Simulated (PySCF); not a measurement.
Al(H)2(Cl)(NH3) (AlClH5N), SMILES N.[AlH2][Cl] (of its parts, which are bonded in the computed structure), neutral, multiplicity 1. Atoms are numbered in the order given.

```xyz
8

Al     0.8337     0.3999     0.0000
H      1.5301     0.7567     1.3818
H      1.5301     0.7567    -1.3818
Cl    -0.3165    -1.4158     0.0000
N     -0.7634     1.6731     0.0000
H     -1.3374     1.4952    -0.8198
H     -0.5003     2.6544     0.0000
H     -1.3374     1.4952     0.8198
```
Charge 0, spin multiplicity 1.

Geometry: ωB97X-D3(BJ)/def2-TZVP.

Level of theory: ωB97X-D3(BJ)/def2-TZVP run with PySCF.

Frequencies are harmonic and unscaled.

Give all harmonic wavenumbers and intensities. (An estimate is asked for; the answer gives what the named calculation found.)


```tsv
mode	ν (cm⁻¹)	IR (km/mol)	moving atoms (share of kinetic energy)
1	94	0.0	H 97 %
2	151	8.7	N 33 %, Cl 26 %, H 23 %, Al 17 %
3	386	7.9	H 96 %
4	443	8.8	N 51 %, Al 33 %, H 16 %
5	474	47.0	Cl 47 %, Al 46 %
6	517	38.7	H 92 %
7	609	70.4	H 83 %, N 9 %
8	734	72.9	H 80 %, N 14 %
9	748	272.0	H 90 %
10	795	356.0	H 90 %, Al 8 %
11	1270	211.3	H 83 %, N 17 %
12	1651	31.4	H 95 %
13	1659	28.1	H 95 %
14	1916	338.7	H 95 %
15	1925	152.8	H 98 %
16	3490	15.9	H 98 %
17	3599	48.3	H 92 %, N 8 %
18	3605	41.1	H 92 %, N 8 %
```
